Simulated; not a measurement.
Isolated molecules relaxed with PBE0-D4/def2-TZVP; ΔE leaves out vibrations. CBS: MP2 limit from def2 TZ/QZ plus the TZ coupled-cluster correction, frozen cores. def2 core potentials past Kr. For Cd outer-core shells are correlated without core-valence functions, which leaves a few kJ/mol of doubt a bond. Scalar relativity is left out up to krypton. One conformer a species, not always the lowest.

Reaction (redistribution): `C[N](C)[Zn][O][SiH3]` + `C[S][Cd][NH2]` → `[NH2][Zn][O][SiH3]` + `C[S][Cd][N](C)C`

```tsv
species	CCSD(T)/CBS(def2) energy (Eh)
`C[N](C)[Zn][O][SiH3]`	-2278.90366
`C[S][Cd][NH2]`	-661.27260
`[NH2][Zn][O][SiH3]`	-2200.41345
`C[S][Cd][N](C)C`	-739.76277
```

(1) Work out ΔE.

Largest T1 diagnostic among the species: 0.015.

## Answers

(1) ΔE = (-2200.41345) + (-739.76277) − (-2278.90366) − (-661.27260) = 0.00004 Eh = 0.00 eV.

Leaving LDA and LC-ωPBE aside and taking each functional with its dispersion term where it has one, the values, not all of them listed here, spread over 0.02 eV, from B97M-V to ωB97X-V. In def2-TZVPP, CCSD(T) changes the Hartree–Fock value by −0.05 eV (the triples alone add −0.01 eV) and MP2 by −0.06 eV.

Wall-clock times of runs on species here: CCSD(T)/def2-TZVPP single point (2 runs), 16 s to 4.1 min each. They ran on 2 to 4 threads of Arm Neoverse V1 (where recorded), plus one NVIDIA H100 GPU for one of the runs. Some shared hosts and GPUs; development build.
